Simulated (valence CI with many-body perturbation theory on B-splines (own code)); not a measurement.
Values are calculated unless marked as measured or tabulated.
Hs LXVIII: what the settings do

Level of theory: configuration interaction combined with many-body perturbation theory (CI+MBPT): five valence electrons over a frozen Dirac-Fock core [Kr], radial functions for each j: 6 s, 6 p, 5 d, 5 f, 1 g, with the one-electron correlation potential Σ1, the two-electron term Σ2, the three-electron term Σ3, Breit, model QED; selected CI, second order for the rest, scaled by the run's own slope (own B-spline code, finite nucleus).

The last digits are not significant, and no measured levels were compared; by estimate large intervals hold to a few tenths of a per cent, small ones and those within an open d or f shell to about a per cent. The list stops below the first excitations out of the core. Only levels of the ground parity were solved; by the run's estimate the other parity begins above the list, which can be wrong where configurations are misplaced.

The reference run has the lowest level (4d3/2^4 4d5/2) J=5/2 and an ionisation energy of 4794.81 eV. Its largest variational space holds 9989 state functions.

Levels are named by their leading jj configuration (3d3/2^4 stands for four electrons in 3d with j = 3/2), which in mixed levels can hold well under half, so a name can repeat and another be missing. Letters in brackets count levels of one name in rising energy.

Changed runs:
A. logarithmic knot step 0.27 → 0.33; scale of Σ1 1 → 0; scale of Σ2 1 → 0; three-electron term on → off
B. scale of Σ1 1 → 0; natural orbitals for correlation on → off
C. cutoff of virtual states (hartree) 23328 → 288000
D. factor on the speed of light 1 → 1.1 (bad on purpose)

Excitation energies of the reference run in cm⁻¹, and shifts in cm⁻¹:

```
                      Level  Reference      A      B       C        D
(4d3/2^3 4d5/2^2) J=5/2 [a]     979962  -7162  -2902    +1.2  -191391
(4d3/2^3 4d5/2^2) J=7/2 [a]    1039100  -3843  -2596    +1.2  -190640
(4d3/2^3 4d5/2^2) J=3/2 [a]    1049890  -5198  -2445    +1.2  -191304
   (4d3/2^3 4d5/2^2) J=11/2    1050390  -1682  -2782    +1.2  -189782
    (4d3/2^3 4d5/2^2) J=9/2    1079350  -1543  -2471    +1.2  -190852
(4d3/2^3 4d5/2^2) J=5/2 [b]    1101430  -2403  -2167    +1.2  -191559
(4d3/2^3 4d5/2^2) J=7/2 [b]    1121620   -379  -2177    +1.2  -191316
    (4d3/2^3 4d5/2^2) J=1/2    1129760  -2254  -1984    +1.2  -193551
(4d3/2^3 4d5/2^2) J=3/2 [b]    1226810  -2339  -1302    +1.2  -193578
     Ionisation energy (eV)    4794.81  -6.97  -3.18  +7e-05    +3.56
```

Timing: 5 timed runs behind this took 31 to 36 s of wall time each (median 33 s), on one thread of Intel Xeon 6975P-C (Granite Rapids). The hosts were shared with other jobs, which can slow a run.
